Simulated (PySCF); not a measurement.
A mixed set of molecules.

All values: CAM-B3LYP/def2-SVPD (PySCF) at PBE0-D3(BJ)/def2-SVP geometries, gas phase, one conformer each. Core orbitals are frozen in the response; Δα² is half the sum of the squared differences of the principal polarisabilities. Atoms past krypton carry effective core potentials.

(1) Rank by HOMO–LUMO gap, lowest first.
A. `c1ccn2cncc2c1`
B. `S([SiH2]P)C`
C. `[O]=[Mn](=[O])(=[O])[Cl]`
D. `CCCN/N=C/C(F)(F)F`
E. `[F][V]([F])([F])=[S]`
F. `[Te](F)F`

(2) Rank by HOMO energy, highest first.
A. `CS[SiH2]P`
B. `[F][V]([F])([F])=[S]`
C. `c1ccn2cncc2c1`
D. `[O]=[Mn](=[O])(=[O])[Cl]`

(3) Rank by mean static polarisability, highest first.
A. `[O]=[Mn](=[O])(=[O])[Cl]`
B. `c1ccn2cncc2c1`
C. `[F][V]([F])([F])=[S]`
D. `CS[SiH2]P`
E. `F[Te]F`
F. `CCCN/N=C/C(F)(F)F`

Results:

(1) F (6.23 eV), C (6.66 eV), A (6.83 eV), E (7.28 eV), D (8.66 eV), B (8.98 eV).

(2) C (-6.99 eV), A (-8.28 eV), B (-10.47 eV), D (-11.28 eV).

(3) B (13.94 Å³), D (13.48 Å³), F (12.84 Å³), A (8.32 Å³), C (7.83 Å³), E (5.68 Å³).

All values together:

```
                  SMILES   formula  μ (D)  HOMO (eV)  LUMO (eV)  α (Å³)  Δα (Å³)  electrons  α per electron (Å³)  ΔSCF removal energy (eV)
                  F[Te]F      TeF2   3.17      -8.26      -2.03    5.68     0.37         70                0.081                      9.59
               CS[SiH2]P   CH7PSSi   1.86      -8.28       0.71   13.48     5.75         58                0.232                      9.08
    [F][V]([F])([F])=[S]      F3SV   0.76     -10.47      -3.19    7.83     3.82         66                0.119                         –
           c1ccn2cncc2c1    C7H6N2   3.53      -6.99      -0.15   13.94    10.09         62                0.225                      7.67
[O]=[Mn](=[O])(=[O])[Cl]    ClMnO3   0.08     -11.28      -4.62    8.32     2.30         66                0.126                         –
       CCCN/N=C/C(F)(F)F  C5H9F3N2   4.69      -8.20       0.46   12.84     7.08         80                0.160                      8.90
```

Conformers: `[CH3:1][S:2][SiH2:3][PH2:4]` with C1–S2–Si3–P4 179°, S2–Si3–P4–H -168° and -75°; `[CH3:1][CH2:2][CH2:3][NH:4]/[N:5]=[CH:6]/[C:7]([F:8])([F:9])[F:10]` with C1–C2–C3–N4 179°, C2–C3–N4–N5 -79°, C3–N4–N5–C6 167°.

A dash marks a removal energy that wasn't run or isn't settled.

**Question.** How closely does the mean polarisability follow the number of electrons in this set?

**Answer.** The correlation coefficient is -0.18; α per electron runs from 0.081 to 0.232 Å³.

Time and hardware: 6 timed runs behind this (TDDFT CAM-B3LYP/def2-SVPD; inputs of 3 to 19 atoms) needed 12 s to 2.3 min of wall time each (median 79 s), on one thread of AMD EPYC 9R45 (where recorded). Some hosts were shared with other jobs.
